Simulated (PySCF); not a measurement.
Someone meant to run HF/def2-SVP in PySCF on F$_{2}$O$_{2}$W, charge -1, doublet, at a GFN2-xTB geometry (such geometries of metal compounds can be far from the true shape) (the multiplicity is a formal guess) (core potentials on W).

Here is a job for PySCF.
```python
from pyscf import gto, scf

mol = gto.Mole()
mol.atom = '''
W 
O  1 1.701523
O  1 1.701523 2 117.412438
F  1 2.022298 3 114.094829 2 -137.367798
F  1 2.022298 3 114.094829 2 137.367799
'''
mol.basis = 'def2-svp'
mol.ecp = {'W': 'def2-svp'}
mol.charge = -1
mol.spin = 1
mol.verbose = 4
mol.build()

mf = scf.RHF(mol)
mf.kernel()
```

Output, abridged:

```
PySCF version 2.14.0

[INPUT] verbose = 4
[INPUT] num. atoms = 5
[INPUT] num. electrons = 49
[INPUT] charge = -1
[INPUT] spin (= nelec alpha-beta = 2S) = 1
[INPUT] symmetry False subgroup None
[INPUT] Mole.unit = angstrom
[INPUT] Symbol           X                Y                Z      unit          X                Y                Z       unit  Magmom
[INPUT]  1 W      0.000000000000   0.000000000000   0.000000000000 AA    0.000000000000   0.000000000000   0.000000000000 Bohr   0.0
[INPUT]  2 O      1.701523000000   0.000000000000   0.000000000000 AA    3.215412464648   0.000000000000   0.000000000000 Bohr   0.0
[INPUT]  3 O     -0.783368435435   0.000000000000   1.510468276361 AA   -1.480351797601   0.000000000000   2.854371362166 Bohr   0.0
[INPUT]  4 F     -0.825599237131   1.250342416210  -1.358204308150 AA   -1.560156446828   2.362804728564  -2.566634163609 Bohr   0.0
[INPUT]  5 F     -0.825599256504  -1.250342392505  -1.358204318197 AA   -1.560156483437  -2.362804683767  -2.566634182595 Bohr   0.0

nuclear repulsion = 213.089938562874
number of shells = 36
number of NR pGTOs = 153
number of NR cGTOs = 88
basis = def2-svp
ecp = {'W': 'def2-svp'}

******** <class 'pyscf.scf.rohf.ROHF'> ********
method = ROHF
initial guess = minao
damping factor = 0
level_shift factor = 0
DIIS = <class 'pyscf.scf.diis.CDIIS'>
diis_start_cycle = 1
diis_space = 8
diis_damp = 0
SCF conv_tol = 1e-09
SCF conv_tol_grad = None
SCF max_cycles = 50
direct_scf = True
direct_scf_tol = 1e-13
num. doubly occ = 24  num. singly occ = 1
Set gradient conv threshold to 3.16228e-05
init E= -401.188168079213
  HOMO = -0.290257377132114  LUMO = -0.230238969237156  gap/eV = 1.63318
cycle= 1 E= -414.572832567674  delta_E= -13.4  |g|= 1.41  |ddm|= 5.27
  HOMO = -0.0498678953189398  LUMO = 0.254474950519434  gap/eV = 8.28159
cycle= 2 E= -414.46284679049  delta_E= 0.11  |g|= 1.47  |ddm|= 1.46
  HOMO = 0.0843582805532712  LUMO = 0.263473070465244  gap/eV = 4.87396
cycle= 3 E= -414.889117884141  delta_E= -0.426  |g|= 0.239  |ddm|= 0.889
  HOMO = 0.0378537788490476  LUMO = 0.26337022244756  gap/eV = 6.13662
cycle= 4 E= -414.900725450636  delta_E= -0.0116  |g|= 0.0563  |ddm|= 0.24
  HOMO = 0.0375883889560207  LUMO = 0.262232365823972  gap/eV = 6.11287
cycle= 5 E= -414.901537829495  delta_E= -0.000812  |g|= 0.0153  |ddm|= 0.055
  HOMO = 0.0401100858770818  LUMO = 0.262494535470993  gap/eV = 6.05139
cycle= 6 E= -414.901635489483  delta_E= -9.77e-05  |g|= 0.00476  |ddm|= 0.02
  HOMO = 0.0387386002547032  LUMO = 0.262362092085017  gap/eV = 6.08511
cycle= 7 E= -414.901652088827  delta_E= -1.66e-05  |g|= 0.00155  |ddm|= 0.0101
  HOMO = 0.038996726283834  LUMO = 0.262455460211312  gap/eV = 6.08062
cycle= 8 E= -414.901654940962  delta_E= -2.85e-06  |g|= 0.000437  |ddm|= 0.00474
  HOMO = 0.0390086468003652  LUMO = 0.262474728666762  gap/eV = 6.08082
cycle= 9 E= -414.901655151588  delta_E= -2.11e-07  |g|= 0.000138  |ddm|= 0.00126
  HOMO = 0.0390163432183748  LUMO = 0.262479183783323  gap/eV = 6.08073
cycle= 10 E= -414.901655166583  delta_E= -1.5e-08  |g|= 3.39e-05  |ddm|= 0.000301
  HOMO = 0.0390120244572216  LUMO = 0.262476703493452  gap/eV = 6.08078
cycle= 11 E= -414.901655167897  delta_E= -1.31e-09  |g|= 1.4e-05  |ddm|= 8.19e-05
  HOMO = 0.0390133530344521  LUMO = 0.262475961208598  gap/eV = 6.08073
cycle= 12 E= -414.901655168088  delta_E= -1.91e-10  |g|= 3.84e-06  |ddm|= 4.1e-05
  HOMO = 0.0390131256744546  LUMO = 0.262475557940751  gap/eV = 6.08072
Extra cycle  E= -414.901655168098  delta_E= -1.07e-11  |g|= 2.83e-06  |ddm|= 1.08e-05
converged SCF energy = -414.901655168098
```

Question: Why isn't this the intended calculation, and what should change?

Answer: A restricted method was typed for an open shell. The run ends without an error, but with the result of another method (restricted open-shell): -414.90166 Eh against -414.90477 Eh for the correct input (1.96 kcal/mol). Signs: <S^2> 0.75 in place of 0.77. Mend: use the unrestricted one.
```diff
-mf = scf.RHF(mol)
+mf = scf.UHF(mol)
 mf.kernel()
```
